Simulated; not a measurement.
Valence configurations of Lr2+ (all share [Rn]). Calculated with a radial shooting solver on a logarithmic mesh with Libxc functionals: scalar-relativistic Kohn-Sham, PBE, spin-polarised, spherical densities, point nucleus; open shells are filled with parallel spins first (spin-orbit coupling, left out, can overturn this in heavy ions). Order these by energy: 5f13 7s2; 5f13 7s0.5 7p1.5; 5f13 7s1 7p1; 5f14 7s1; 5f12 6d1 7s1 7p1; 5f14 7s0.5 7p0.5; 5f14 6d0.5 7s0.5; 5f13 6d1 7s1; 5f12 6d1 7s2; 5f14 6d1.

Answer. From the lowest, in eV above it: 5f14 7s1 0.000; 5f14 6d0.5 7s0.5 1.449; 5f14 6d1 2.935; 5f14 7s0.5 7p0.5 3.397; 5f13 7s2 12.693; 5f13 6d1 7s1 13.918; 5f13 7s1 7p1 19.487; 5f13 7s0.5 7p1.5 23.322; 5f12 6d1 7s2 31.023; 5f12 6d1 7s1 7p1 37.767. NIST lists [Rn] 5f14 7s1 as the ground configuration; this level of theory agrees among the configurations tried. The energies are those of spherical high-spin densities, not of single terms.

Time and hardware: 10 timed runs behind this took 0.47 to 0.54 s of wall time each (median 0.5 s), on one thread (processor not recorded).
